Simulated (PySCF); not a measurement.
The same groups moved round the core (silole fluoro). Isolated molecules, 0 K electronic values unless said otherwise. Strings in code marks are SMILES.

The brightest of the four lowest singlets (TDA) from two functionals at the same geometries (PBE0-D3(BJ)/def2-TZVP), both in PySCF: PBE-D3(BJ)/def2-TZVP and PBE0-D3(BJ)/def2-TZVP. Excitations are Tamm–Dancoff values on a coarser integration grid. The brightest state need not be the lowest one, nor of the same character in every row or under both functionals, so a difference can mix a change of state with the functional's shift. The basis has no diffuse functions, so Rydberg states are missing or too high.

```json
[
 {"species": "`FC1=CC=C[SiH2]1`", "PBE-D3(BJ)/def2-TZVP (eV)": "4.29", "PBE0-D3(BJ)/def2-TZVP (eV)": "4.48"},
 {"species": "`C1=C[SiH2]C=C1F`", "PBE-D3(BJ)/def2-TZVP (eV)": "5.84", "PBE0-D3(BJ)/def2-TZVP (eV)": "6.50"},
 {"species": "`F[SiH]1C=CC=C1`", "PBE-D3(BJ)/def2-TZVP (eV)": "4.17", "PBE0-D3(BJ)/def2-TZVP (eV)": "4.39"}
]
```

Over these rows, drawn at random from the members with no instability flagged (it was tested for open shells, ions and some series alone), PBE minus PBE0-D3(BJ): mean -0.36 eV, from -0.66 eV to -0.19 eV.
